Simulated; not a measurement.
Reaction (cleavage of the Ge–Si bond): `[OH][GeH2][SiH2]S` + CH₃OH → `C[O][GeH2][OH]` + `[SiH3]S`

Calculated with an electronic-structure code (gas phase, PBE0-D4/def2-TZVP geometries, no zero-point term in ΔE). CCSD(T)/CBS is the MP2 limit (def2-TZVPP, def2-QZVPP) plus CCSD(T) − MP2 in def2-TZVPP, frozen cores. This one scheme is used for every species. Functionals use def2-TZVPP. For Ge outer-core shells are correlated without core-valence functions, which leaves a few kJ/mol of doubt a bond. Scalar relativity is left out up to krypton. One conformer a species, not always the lowest.

| level | ΔE (kJ/mol) |
| --- | --- |
| PBE-D4 | -6.0 |
| CCSD(T)/def2-TZVPP | -27.6 |

What does CCSD(T)/CBS give? (Estimate.)

The calculation gave: -21.8 kJ/mol. The listed levels differ from it by 15.8, -5.8 kJ/mol.

Largest T1 diagnostic among the species: 0.012.

In def2-TZVPP, CCSD(T) changes the Hartree–Fock value by +19.9 kJ/mol (the triples alone add +1.8 kJ/mol) and MP2 changes it by +17.4 kJ/mol. The D4 term adds +5.6 kJ/mol with B3LYP and +3.1 kJ/mol with PBE0; it sums over pairs of atoms, weighted by their polarisabilities, and B3LYP, whose exchange is more repulsive, gets the larger term.

B3LYP here is the variant with VWN-RPA as its local correlation; programs differ in this.

CCSD(T)/CBS has its own doubt, a few kJ/mol and more with outer-core shells, so smaller differences from it don't rank the levels.

Wall-clock times of runs on species here (6 to 10 atoms): PBE-D4/def2-TZVPP single point (4 runs), 1.4 to 2 s each on 2 to 4 threads; CCSD(T)/def2-QZVPP single point, 87 s on 2 threads. The processor was AMD EPYC 7R43 (where recorded). Some hosts were shared, so the times are rough. The program was a development build.
